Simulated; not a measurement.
A geometry optimisation was started from the structure below. [SiH5]−, start shape: trigonal bipyramidal.

```xyz
6

Si     0.0000     0.0000     0.0000
H      0.0000     0.0000     1.5024
H      0.0000     0.0000    -1.5024
H      1.5024     0.0000     0.0000
H     -0.7512     1.3011     0.0000
H     -0.7512    -1.3011     0.0000
```
Charge -1, spin multiplicity 1.

Method: frozen-core CCSD(T)/def2-TZVPD, restricted.

After 5 energy evaluations the energy has fallen by 16.79 kJ/mol and the intended bonds are there, in a shape that is trigonal bipyramidal. The end point (D3h): minimum.

Final distances Si1–H2 1.618 Å, Si1–H3 1.618 Å, Si1–H4 1.529 Å, Si1–H5 1.529 Å, Si1–H6 1.529 Å; angles at Si1 90, 90, 90, 90, 90, 90, 120, 120, 120, 180°.

Bonds are judged by distance (1.2 times the sum of covalent radii, 1.32 for bridging hydrogen, 1.5 where pieces are held stiffly; atoms across a flat four-ring of two O, N, S or halogen bridges, and doubly bridged s-block atoms, are not joined).
